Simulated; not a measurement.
Molecule: ZnBr (charge +1, singlet). 
Structure (B3LYP-D3(BJ)/def2-TZVP minimum search):
```
Zn
Br 1 2.2139
```
Charge +1, spin multiplicity 1.

Quantity: vertical triplet-singlet gap (E(triplet) - E(singlet); each state is the SCF solution reached for its spin), in eV. Correlated levels leave the core frozen; radicals and triplets are spin-unrestricted; no spin-orbit term is included. The frozen core is the preceding noble-gas configuration, with the filled d and f shells of earlier blocks. No relativistic terms. Basis-set limits of correlation are two-point, X^-3; Hartree-Fock from the larger set.

```csv
level,program,vertical triplet-singlet gap (eV)
HF/def2-QZVPPD,unnamed code,1.54
SVWN5/def2-TZVPD,unnamed code,2.21
r2SCAN/def2-TZVPD,unnamed code,1.99
BHLYP/def2-TZVPD,unnamed code,1.99
CAM-B3LYP/def2-TZVPD,unnamed code,1.96
B2PLYP/def2-TZVPD,unnamed code,2.12
MP2/def2-QZVPPD,unnamed code,2.21
```

**Question.** Estimate the value at CCSD(T)/CBS(def2-TZVPPD,def2-QZVPPD) as computed with an electronic-structure code.

**Answer.** 2.19 eV
